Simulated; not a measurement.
Charge is removed step by step from the 2p down level of the neptunium ion Np3+, starting from [He] 2s2 2p(up 3, down 3) 3s2 3p6 3d10 4s2 4p6 4d10 4f14 5s2 5p6 5d10 5f4 6s2 6p6. All-electron calculation, non-relativistic Kohn-Sham, LDA (Slater exchange, Perdew-Wang correlation), spin-polarised, spherical densities, point nucleus; open shells are filled with parallel spins first (spin-orbit coupling, left out, can overturn this in heavy ions); relativity is left out, which matters for an element this heavy. Program: a radial shooting solver on a logarithmic mesh with Libxc functionals.

| removed (e) | E - E(0) (eV) | eigenvalue (eV) | E minus straight line (eV) |
|---|---|---|---|
| 0 | 0.000 | -17299.9 | 0.000 |
| 0.1 | 1731.4 | -17328.4 | -12.839 |
| 0.2 | 3465.7 | -17357.0 | -22.828 |
| 0.3 | 5202.8 | -17385.5 | -29.964 |
| 0.4 | 6942.8 | -17414.0 | -34.248 |
| 0.5 | 8685.6 | -17442.6 | -35.678 |
| 0.6 | 10431.3 | -17471.1 | -34.253 |
| 0.7 | 12179.8 | -17499.7 | -29.974 |
| 0.8 | 13931.2 | -17528.2 | -22.838 |
| 0.9 | 15685.5 | -17556.8 | -12.847 |
| 1 | 17442.6 | -17585.3 | 0.000 |

Removing the whole electron costs 17442.6 eV by Delta-SCF, against 17299.9 eV from minus the eigenvalue at the starting occupation. Slater's transition state (half an electron removed) gives 17442.6 eV. Integrating minus the eigenvalue over the occupation (Janak's theorem) gives 17442.6 eV. The mean slope of the eigenvalue, de/dn, is 285 eV per electron.

Time and hardware: 11 timed runs behind this needed 0.23 to 0.25 s of wall time each (median 0.24 s), on one thread (processor not recorded).
